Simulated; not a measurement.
Consider the redistribution: `[SiH3][SiH2][GeH3]` + `C#C[SiH](C)OC` → `CO[SiH](C)[SiH3]` + `C#C[SiH2][GeH3]`.

Gas-phase electronic energies from the program, PBE0-D4/def2-TZVP geometries. CCSD(T)/CBS adds triple-zeta CCSD(T) − MP2 to the extrapolated MP2 energy (def2 sets, frozen cores). This one scheme is used for every species. For Ge outer-core shells are correlated without core-valence functions, which leaves a few kJ/mol of doubt a bond. Scalar relativity is left out up to krypton. One conformer a species, not always the lowest.

```csv
species,CCSD(T)/CBS(def2) energy (Eh)
`[SiH3][SiH2][GeH3]`,-2659.06477
`C#C[SiH](C)OC`,-521.27282
`CO[SiH](C)[SiH3]`,-735.48711
`C#C[SiH2][GeH3]`,-2444.83967
```

Work out ΔE.

ΔE = (-735.48711) + (-2444.83967) − (-2659.06477) − (-521.27282) = 0.01081 Eh = +0.29 eV.

Largest T1 diagnostic among the species: 0.013.

Wall-clock times of runs on species here: PBE0-D4/def2-TZVP vibrational analysis (3 runs), 1.8 to 2.1 min each. They ran on 3 to 4 threads of Arm Neoverse V2 (where recorded), plus one NVIDIA H100 GPU for one of the runs. Some shared hosts and GPUs; development build.
